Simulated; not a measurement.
Species: the rutherfordium ion Rf5+. Configuration: [Rn] 5f13. Calculated with a radial shooting solver on a logarithmic mesh with Libxc functionals: Dirac Kohn-Sham, LDA (Slater exchange, Perdew-Wang correlation), spin-unpolarised, spherical densities, finite nucleus; open shells fill j = l - 1/2 first; Fermi nuclear charge, rms radius 5.95 fm (estimated from 0.836 A^(1/3) + 0.57 fm).

Normalised radial functions P(r) = r R(r) (large component), r in bohr:

r	5d5/2	5f5/2	6d5/2
0.001375	0.0001	0.0000	0.0000
0.001864	0.0002	0.0000	0.0001
0.002506	0.0004	0.0000	0.0001
0.003369	0.0009	0.0000	0.0003
0.004566	0.0021	0.0000	0.0007
0.006139	0.0047	0.0001	0.0016
0.00832	0.0105	0.0002	0.0035
0.01119	0.0224	0.0006	0.0075
0.01516	0.0473	0.0016	0.0159
0.02038	0.0937	0.0044	0.0315
0.02762	0.1770	0.0117	0.0596
0.03714	0.3019	0.0291	0.1015
0.05034	0.4605	0.0693	0.1545
0.06768	0.5774	0.1478	0.1929
0.09172	0.5205	0.2858	0.1719
0.1233	0.1652	0.4655	0.0500
0.1658	-0.4146	0.6142	-0.1447
0.2247	-0.8103	0.5788	-0.2672
0.3021	-0.4981	0.2288	-0.1388
0.4094	0.4795	-0.3951	0.2012
0.5504	1.2910	-0.9560	0.4035
0.746	1.3119	-1.1559	0.1901
1.003	0.7775	-0.9627	-0.3074
1.359	0.2759	-0.5955	-0.7395
1.828	0.0589	-0.2815	-0.8277
2.477	0.0060	-0.0908	-0.5830
3.33	0.0003	-0.0185	-0.2561
4.513	0.0000	-0.0018	-0.0598
6.068	0.0000	-0.0001	-0.0067

5d5/2: eigenvalue -220.00 eV, 2 radial nodes at r = 0.135, 0.357 bohr, <r> = 0.699 bohr, 90 % of the charge inside 1.01 bohr. 5f5/2: eigenvalue -76.792 eV, 1 radial node at r = 0.341 bohr, <r> = 0.897 bohr, 90 % of the charge inside 1.39 bohr. 6d5/2 (empty): eigenvalue -48.737 eV, 3 radial nodes at r = 0.134, 0.345, 0.843 bohr, <r> = 1.91 bohr, 90 % of the charge inside 2.76 bohr.

Timing: the run behind this took 0.28 s on one thread (processor not recorded).
